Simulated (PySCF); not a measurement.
## Ionisation energy of Es⁶⁵⁺ by level of theory

Es⁶⁵⁺ [Ar] 3d10 4s2 4p4 [4p1/2^2 4p3/2^2, M_J = 2] → Es⁶⁶⁺ [Ar] 3d10 4s2 4p3 [4p1/2^2 4p3/2^1, M_J = 3/2], as a difference of total energies. Computed with PySCF 2.14 in an uncontracted even-tempered set (15 s from 12 bohr⁻², ratio 2.8; 14 p from 16 bohr⁻², ratio 2.8; 8 d from 29 bohr⁻², ratio 2.8; 4 f from 68 bohr⁻², ratio 3), with the two-component X2C-1e Hamiltonian. Correlated levels: [Ne] frozen; the 66 highest virtual spinors dropped. "Screened" scales the spin-orbit matrix elements by Boettger's factors to mimic the two-electron term; Breit and QED terms are absent.

```
                    method  ionisation energy (eV)
           GHF (spin-free)                  4723.1
          GMP2 (spin-free)                  4724.5
 GHF (screened spin-orbit)                  4614.8
GMP2 (screened spin-orbit)                  4615.7
```

Breit and QED terms and the two-electron picture change are absent.

The spin-free rows relax to the high-spin LS determinant and lack the spin-orbit shift.

The labels give the starting determinants; with spin-orbit coupling the two ends relaxed to ⟨J²⟩ = 6.00, ⟨L²⟩ = 3.52, ⟨S²⟩ = 1.57 and ⟨J²⟩ = 3.75, ⟨L²⟩ = 2.80, ⟨S²⟩ = 1.63.

For comparison: 4620 ± 30 eV (theoretical estimate listed by NIST; NIST Atomic Spectra Database, ionization energies).
